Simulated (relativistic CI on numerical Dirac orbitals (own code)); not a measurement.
## Electric-dipole lines of Es18+

Calculated at this level of theory: Dirac-Coulomb-Breit CI, separate exchange-only KLI orbitals for each configuration, model QED (radiative potential, 1s self-energy scaled to tabulated hydrogen-like ionisation energies), unscaled Slater integrals (own radial code, finite nucleus).

Configurations in the expansion (outside the closed core [Xe] 4f14): 5d10.5f.6s2, 5d10.6s2.6p, 5d10.5f3, 5d10.5f2.6s, 5d10.5f.6s.6p, 5d10.6s.6p2, 5d10.5f2.6p, 5d10.5f.6s.6d, 5d10.6s2.5g, 5d10.6s2.6d, 5d9.5f2.6s2, 5d10.5f.6s.6f, 5d10.5f2.6d, 5d10.5f.6p2, 5d10.6p3, 5d10.5g.6p2, 5d10.6p2.6d, 5d10.5f.6d2, 5d10.6p.6d2, 5d10.5g.6d2, 5d10.6d3, 5d10.6s.6p.6d. Double excitations out of closed p, d and f shells are left out; levels of such configurations are missing from the list, as are those of other unlisted configurations, and high levels can miss mixing partners. Some configurations lack a partner that the ground configuration has and come out too high, among them 5d9.5f2.6s2.

```
λ vac (nm)                      Lower                        Upper   A (s⁻¹)  log gf  S velocity/length
    14.131    5d10.5f.6s2 2F°_7/2 [2]     5d10.6s2.6d 2D_5/2 [164]  6.93e+10    0.09               0.81
    14.221    5d10.5f.6s2 2F°_5/2 [1]     5d10.6s2.6d 2D_3/2 [145]  9.30e+10    0.05               0.78
    14.476     5d10.5f2.6s 4H_9/2 [5]  5d10.5f.6s.6d 4G°_7/2 [197]  1.13e+11    0.45               0.84
    14.524     5d10.5f2.6s 4H_7/2 [4]  5d10.5f.6s.6d 4G°_5/2 [193]  1.09e+11    0.32               0.86
    15.323    5d10.6s2.6p 2P°_1/2 [3]     5d10.6s2.6d 2D_3/2 [145]  3.02e+11    0.63               0.98
    15.511  5d10.5f.6s.6p 4G_5/2 [15]  5d10.5f.6s.6d 4G°_5/2 [193]  1.11e+11    0.38               0.91
    15.527  5d10.5f.6s.6p 4G_5/2 [15]  5d10.5f.6s.6d 4H°_7/2 [192]  1.75e+11    0.70               0.93
    15.737  5d10.5f.6s.6p 4G_7/2 [22]  5d10.5f.6s.6d 4H°_9/2 [196]  1.99e+11    0.87               0.92
    16.120  5d10.5f.6s.6p 4G_9/2 [32]  5d10.5f.6s.6d 4G°_9/2 [200]  1.14e+11    0.65               0.91
    18.622   5d10.6s2.6p 2P°_3/2 [36]     5d10.6s.6p2 2P_3/2 [190]  2.56e+11    0.73               0.97
    18.947    5d10.6s2.6p 2P°_1/2 [3]     5d10.6s.6p2 2P_1/2 [124]  1.75e+11    0.27               0.94
    19.195    5d10.6s2.6p 2P°_1/2 [3]     5d10.6s.6p2 2D_3/2 [123]  7.13e+10    0.20               0.98
    19.278  5d10.5f.6s.6p 4D_7/2 [29]    5d10.5f.6p2 4F°_9/2 [179]  8.35e+10    0.67               0.91
    19.306    5d10.5f.6s2 2F°_5/2 [1]   5d10.5f.6s.6p 2D_3/2 [115]  6.18e+10    0.14               0.62
    19.697    5d10.5f.6s2 2F°_5/2 [1]   5d10.5f.6s.6p 2G_7/2 [111]  9.31e+10    0.64               0.63
    19.703    5d10.5f.6s2 2F°_7/2 [2]   5d10.5f.6s.6p 2D_5/2 [119]  7.14e+10    0.40               0.63
    19.730    5d10.5f.6s2 2F°_7/2 [2]   5d10.5f.6s.6p 2G_9/2 [118]  9.75e+10    0.76               0.63
    19.889    5d10.5f.6s2 2F°_5/2 [1]   5d10.5f.6s.6p 2F_5/2 [109]  5.56e+10    0.30               0.61
    19.933     5d10.5f2.6s 4H_7/2 [4]    5d10.5f2.6p 4G°_5/2 [128]  7.82e+10    0.45               0.97
    19.995    5d10.5f.6s2 2F°_7/2 [2]   5d10.5f.6s.6p 2F_7/2 [116]  8.86e+10    0.63               0.62
    20.009   5d10.5f2.6s 4H_13/2 [12]   5d10.5f2.6p 2I°_13/2 [150]  3.95e+10    0.52               1.00
    20.035    5d10.5f2.6s 4H_11/2 [8]   5d10.5f2.6p 2I°_11/2 [138]  2.27e+10    0.22               0.99
    20.067   5d10.5f2.6s 2I_13/2 [23]   5d10.5f2.6p 2K°_15/2 [167]  9.36e+10    0.96               1.01
    20.113     5d10.5f2.6s 4F_9/2 [9]    5d10.5f2.6p 4G°_9/2 [141]  4.08e+10    0.39               0.99
    20.119    5d10.5f2.6s 4F_7/2 [10]    5d10.5f2.6p 4G°_9/2 [141]  3.93e+10    0.38               0.99
    20.189     5d10.5f2.6s 4F_5/2 [7]    5d10.5f2.6p 4G°_7/2 [131]  4.97e+10    0.39               1.01
    20.225   5d10.5f2.6s 4H_13/2 [12]   5d10.5f2.6p 4I°_15/2 [144]  9.24e+10    0.96               1.01
    20.240     5d10.5f2.6s 4H_9/2 [5]   5d10.5f2.6p 4I°_11/2 [127]  7.68e+10    0.75               1.01
    20.275    5d10.5f2.6s 4H_11/2 [8]   5d10.5f2.6p 4I°_13/2 [135]  7.96e+10    0.84               1.01
    20.314    5d10.5f2.6s 2G_9/2 [20]   5d10.5f2.6p 2H°_11/2 [154]  8.68e+10    0.81               1.00
    20.321     5d10.5f2.6s 4F_3/2 [6]    5d10.5f2.6p 4F°_3/2 [130]  6.53e+10    0.21               0.98
    20.355     5d10.5f2.6s 4H_7/2 [4]    5d10.5f2.6p 4H°_9/2 [126]  3.72e+10    0.36               1.00
    20.358    5d10.5f2.6s 2G_7/2 [13]    5d10.5f2.6p 2G°_9/2 [142]  4.39e+10    0.44               1.01
    20.429     5d10.5f2.6s 4H_7/2 [4]    5d10.5f2.6p 4H°_7/2 [125]  5.09e+10    0.41               0.99
    20.441    5d10.5f.6s2 2F°_5/2 [1]   5d10.5f.6s.6p 2F_5/2 [101]  3.34e+10    0.10               0.61
    20.558   5d10.5f2.6s 2I_11/2 [25]   5d10.5f2.6p 2H°_11/2 [160]  5.46e+10    0.62               1.01
    20.572    5d10.5f2.6s 2H_9/2 [11]   5d10.5f2.6p 2I°_11/2 [138]  5.39e+10    0.61               1.01
    20.602     5d10.5f2.6s 4F_9/2 [9]   5d10.5f2.6p 2H°_11/2 [134]  5.58e+10    0.63               1.01
    20.627     5d10.5f2.6s 4H_9/2 [5]    5d10.5f2.6p 4H°_9/2 [126]  4.33e+10    0.44               1.00
    20.661   5d10.5f2.6s 2H_11/2 [19]   5d10.5f2.6p 2I°_13/2 [150]  4.18e+10    0.57               1.00
    20.733   5d10.5f2.6s 2H_11/2 [19]   5d10.5f2.6p 4G°_11/2 [148]  4.13e+10    0.50               1.01
    20.832   5d10.5f2.6s 2I_13/2 [23]   5d10.5f2.6p 2I°_13/2 [153]  4.77e+10    0.64               1.01
    21.031    5d10.5f2.6s 2H_9/2 [11]    5d10.5f2.6p 4G°_9/2 [132]  3.07e+10    0.31               1.02
    37.706   5d10.5f2.6s 4H_13/2 [12]    5d10.5f2.6p 4G°_11/2 [93]  8.97e+09    0.36               0.85
    39.785     5d10.5f2.6s 4H_7/2 [4]     5d10.5f2.6p 4I°_9/2 [58]  6.68e+09    0.20               0.99
```

Terms are leading LS components. Brackets give the number of a level in order of energy, since labels repeat. The list gives strong lines, with weight on those to low levels, among the lowest 200 of 826 levels, so that lines to higher ones, which can be the strongest, are missing. Levels whose partners in the same complex of configurations lie outside the list can be far off, and so can their lines. Rates are taken at the computed energies, electric ones in the length gauge. A velocity-to-length ratio far from 1 marks an uncertain rate.

At this charge transitions that keep the count of f electrons are usually good to a few per cent. Terms inside the open d or f shell come out 10 to 20 % too wide with unscaled integrals. Levels that differ in their count of f electrons can be misplaced by several ten thousand cm⁻¹, since the correlation energy of f electrons is missing or only estimated; rates across such gaps can be off by orders of magnitude.

(1) From the table, what is the radiative lifetime of 5d10.6s2.6d 2D_3/2?

## Answers

(1) The listed rates from this level add up to about 3.95e+11 s⁻¹, 100 % of its decay; with all channels τ = 2.52e-12 s.

LS names give the leading component of a level, which can be under half, so a name can repeat, a term be missing and a line seem to break the LS rules.

The run behind this needed 5.5 s of wall time on one thread of Intel Xeon Platinum 8259CL (Skylake/Cascade Lake). The host was shared with other jobs.
